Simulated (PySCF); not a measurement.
Atoms are numbered as in `[CH3:1][c:2]1[cH:3][cH:4][c:5]2[cH:6][cH:7][s:8][c:9]2[cH:10]1`. Each H is labelled by its parent atom.

Geometry: PBE0-D3(BJ)/def2-SVP; GIAO shifts from PySCF, gas phase, non-relativistic, averaged over equivalent atoms.

At HF/pcSseg-1 (217 basis functions, 21 s wall time on 1 thread of an Arm Neoverse V2, shared host):
```json
{"atoms": "C9", "δ (ppm)": "150.5"}
{"atoms": "C2", "δ (ppm)": "142.7"}
{"atoms": "C5", "δ (ppm)": "141.4"}
{"atoms": "C7", "δ (ppm)": "137.4"}
{"atoms": "C3", "δ (ppm)": "132.3"}
{"atoms": "C4", "δ (ppm)": "131.8"}
{"atoms": "C6", "δ (ppm)": "130.2"}
{"atoms": "C10", "δ (ppm)": "129.8"}
{"atoms": "C1", "δ (ppm)": "21.1"}
{"atoms": "S8", "δ (ppm)": "112.5"}
{"atoms": "H(C4)", "δ (ppm)": "7.99"}
{"atoms": "H(C10)", "δ (ppm)": "7.86"}
{"atoms": "H(C6)", "δ (ppm)": "7.43"}
{"atoms": "H(C3)", "δ (ppm)": "7.43"}
{"atoms": "H(C7)", "δ (ppm)": "7.25"}
{"atoms": "H(C1)", "δ (ppm)": "2.57"}
```

Referencing at the same level of theory: TMS for $^{13}$C (190.85 ppm), $^{1}$H (31.69 ppm); CS2 for $^{33}$S (513.52 ppm).

What do these become at PBE0/pcSseg-1?

Answers


```json
{"atoms": "C9", "δ at PBE0/pcSseg-1": "147.1", "change": "-3.4"}
{"atoms": "C2", "δ at PBE0/pcSseg-1": "138.7", "change": "-4.0"}
{"atoms": "C5", "δ at PBE0/pcSseg-1": "140.8", "change": "-0.6"}
{"atoms": "C7", "δ at PBE0/pcSseg-1": "133.5", "change": "-3.9"}
{"atoms": "C3", "δ at PBE0/pcSseg-1": "130.8", "change": "-1.5"}
{"atoms": "C4", "δ at PBE0/pcSseg-1": "128.6", "change": "-3.2"}
{"atoms": "C6", "δ at PBE0/pcSseg-1": "128.5", "change": "-1.7"}
{"atoms": "C10", "δ at PBE0/pcSseg-1": "127.5", "change": "-2.3"}
{"atoms": "C1", "δ at PBE0/pcSseg-1": "23.4", "change": "+2.3"}
{"atoms": "S8", "δ at PBE0/pcSseg-1": "171.8", "change": "+59.3"}
{"atoms": "H(C4)", "δ at PBE0/pcSseg-1": "7.87", "change": "-0.12"}
{"atoms": "H(C10)", "δ at PBE0/pcSseg-1": "7.74", "change": "-0.12"}
{"atoms": "H(C6)", "δ at PBE0/pcSseg-1": "7.33", "change": "-0.10"}
{"atoms": "H(C3)", "δ at PBE0/pcSseg-1": "7.32", "change": "-0.11"}
{"atoms": "H(C7)", "δ at PBE0/pcSseg-1": "7.16", "change": "-0.09"}
{"atoms": "H(C1)", "δ at PBE0/pcSseg-1": "2.51", "change": "-0.06"}
```

References, each an isolated molecule treated in the same way: $^{13}$C (σ = 184.41 ppm) and $^{1}$H (σ = 31.27 ppm) against TMS; CS2 for $^{33}$S (σ = 495.66 ppm).

The largest change is at S8 (aromatic ring sulfur). Cost: 217 basis functions, 39 s wall time on 1 thread of an Arm Neoverse V2, shared host. The order of the carbon signals changes between the two levels.
